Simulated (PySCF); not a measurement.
Job file and geometry (Å, from GFN2-xTB) of an NMR shielding run on `[SiH3]O/C(Br)=C/O[SiH2]Br`, C2H6Br2O2Si2, GIAO PBE0/pcSseg-1 NMR shielding, non-relativistic, gas phase in PySCF 2.14.0, density-fitted response routines; density fitting, a coarse starting grid and PySCF grid level 2 are the driver's defaults:

```
$ OMP_NUM_THREADS=1 python probes_run.py task.json out

{"job": {"kind": "nmr", "xc": "PBE0", "basis": "pcSseg-1"}, "charge": 0, "multiplicity": 1}
Si    -3.135248    -0.118820     0.071104
O     -1.734580     0.198289     0.874427
C     -0.465064     0.079460     0.526867
Br    -0.117749    -0.581385    -1.234701
C      0.524222     0.402805     1.356533
O      1.839420     0.335944     1.147049
Si     2.852887    -0.101915    -0.039693
Br     4.748146     0.307786     0.991347
H     -3.202793     0.706664    -1.133180
H     -4.025381     0.276733     1.144930
H     -3.179834    -1.535263    -0.286437
H      0.266143     0.772710     2.342250
H      2.802332     0.782121    -1.188277
H      2.826822    -1.525604    -0.314362
```

Question: What does the program print?

Answer: 
```
coarse grid: 63040 points
cycle   1  E = -5955.7936565518  dE = -1.123e+00  |g| = 1.277e+00  |ddm| = 3.844e+00
cycle   2  E = -5955.5815626583  dE =  2.121e-01  |g| = 1.453e+00  |ddm| = 1.761e+00
cycle   3  E = -5955.9091271483  dE = -3.276e-01  |g| = 3.873e-01  |ddm| = 1.460e+00
cycle   4  E = -5955.9350464803  dE = -2.592e-02  |g| = 9.264e-02  |ddm| = 3.334e-01
cycle   5  E = -5955.9361491405  dE = -1.103e-03  |g| = 5.256e-02  |ddm| = 1.224e-01
cycle   6  E = -5955.9367403387  dE = -5.912e-04  |g| = 6.101e-03  |ddm| = 4.756e-02
cycle   7  E = -5955.9367467114  dE = -6.373e-06  |g| = 1.668e-03  |ddm| = 7.035e-03
final grid: 127064 points
cycle   8  E = -5955.9367622663  dE =  7.681e-08  |g| = 1.806e-03  |ddm| = 4.108e-03
cycle   9  E = -5955.9367619903  dE =  2.761e-07  |g| = 2.097e-03  |ddm| = 4.384e-03
cycle  10  E = -5955.9367631105  dE = -1.120e-06  |g| = 2.562e-04  |ddm| = 2.452e-03
cycle  11  E = -5955.9367631225  dE = -1.200e-08  |g| = 4.570e-05  |ddm| = 2.281e-04
cycle  12  E = -5955.9367631229  dE = -4.147e-10  |g| = 1.107e-05  |ddm| = 5.135e-05
converged SCF energy = -5955.9367631229

GIAO shielding tensors (ppm)
atom      isotropic    diamagn.    paramagn.     s11        s22        s33       span
  0 Si     386.979     879.490    -492.511    351.453    359.965    449.518     98.065
  1 O      246.446     395.508    -149.062    173.404    253.613    312.320    138.916
  2 C       49.148     254.116    -204.969    -14.304     61.967     99.780    114.084
  3 Br    2179.657    3126.729    -947.072   1771.846   1880.529   2886.595   1114.749
  4 C       53.883     247.992    -194.109    -26.239     86.222    101.665    127.904
  5 O      251.203     392.296    -141.092    222.425    251.274    279.911     57.487
  6 Si     368.299     875.992    -507.693    324.949    374.462    405.485     80.535
  7 Br    2592.594    3123.419    -530.825   2219.760   2733.680   2824.343    604.584
  8 H       26.656      29.308      -2.652     22.811     25.625     31.531      8.720
  9 H       26.946      28.484      -1.538     23.030     25.146     32.663      9.633
 10 H       26.657      29.212      -2.555     22.812     25.628     31.531      8.718
 11 H       24.851      29.131      -4.280     20.648     25.761     28.146      7.498
 12 H       25.466      28.436      -2.970     19.004     27.183     30.212     11.208
 13 H       25.470      28.290      -2.820     19.015     27.180     30.216     11.201
```

Relativistic effects, spin–orbit coupling among them, are left out; they matter for Br and for the light atoms bonded to it.

Size and cost of the density-fitted run: 228 basis functions, 68 s wall time on 1 thread of an Arm Neoverse V1, shared host; peak memory 1 GiB.
